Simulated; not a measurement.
Ti3+, 19 electrons, occupied as [Ne] 3s1.75 3p6 3d1 4p0.25 (fractional occupations, a model configuration).

All-electron calculation, scalar-relativistic Kohn-Sham, PBE, spin-polarised, spherical densities, finite nucleus; open shells are filled with parallel spins first; Fermi nuclear charge, rms radius 3.5921 fm. Program: a radial shooting solver on a logarithmic mesh with Libxc functionals.

Energy parts (eV):
| part | energy |
|---|---|
| total | -23160.579 |
| kinetic | 23357.657 |
| electron-nucleus | -54391.553 |
| Hartree | 8987.872 |
| exchange-correlation | -1114.555 |

Orbitals (lengths in bohr, moments of r in powers of bohr; r(max) is where P^2 peaks):
| orbital | occ. | eigenvalue (eV) | <1/r> | r(max) | <r^4> | <r> |
|---|---|---|---|---|---|---|
| 1s up | 1 | -4905.912 | 21.80 | 0.04555 | 0.0001092 | 0.06959 |
| 1s down | 1 | -4905.794 | 21.80 | 0.04555 | 0.0001092 | 0.06959 |
| 2s up | 1 | -574.3825 | 4.547 | 0.2689 | 0.02747 | 0.3249 |
| 2s down | 1 | -573.8850 | 4.549 | 0.2688 | 0.02738 | 0.3247 |
| 2p up | 3 | -481.6507 | 4.449 | 0.2196 | 0.02217 | 0.2899 |
| 2p down | 3 | -481.2323 | 4.452 | 0.2195 | 0.02208 | 0.2897 |
| 3s up | 1 | -98.2202 | 1.423 | 0.8628 | 1.991 | 0.9874 |
| 3s down | 0.75 | -96.6017 | 1.421 | 0.8633 | 2.006 | 0.9887 |
| 3p up | 3 | -73.9832 | 1.304 | 0.8901 | 2.776 | 1.048 |
| 3p down | 3 | -72.4070 | 1.301 | 0.8907 | 2.810 | 1.050 |
| 3d up | 1 | -37.4594 | 1.035 | 0.9114 | 7.175 | 1.229 |
| 3d down | 0 | -35.9796 | 1.030 | 0.9142 | 7.354 | 1.237 |
| 4s up | 0 | -27.7778 | 0.5150 | 2.358 | 83.89 | 2.594 |
| 4s down | 0 | -26.5722 | 0.5202 | 2.349 | 80.56 | 2.570 |
| 4p up | 0.25 | -22.1728 | 0.4524 | 2.660 | 140.2 | 2.938 |
| 4d up | 0 | -14.4702 | 0.3523 | 3.523 | 407.5 | 3.812 |

The highest occupied level is 4p up at -22.173 eV. The configuration is held as typed, so some empty levels lie below it. The spin density at the nucleus is 11.98 e/bohr^3 (1s 0.09, 2s -0.32, 3s 12.21). Summed over all electrons, <r^2> = 14.86 bohr^2, which gives a Langevin (diamagnetic) susceptibility term of -11.8 x 10^-6 cm^3/mol.

Timing: the run behind this took 0.22 s on one thread (processor not recorded).
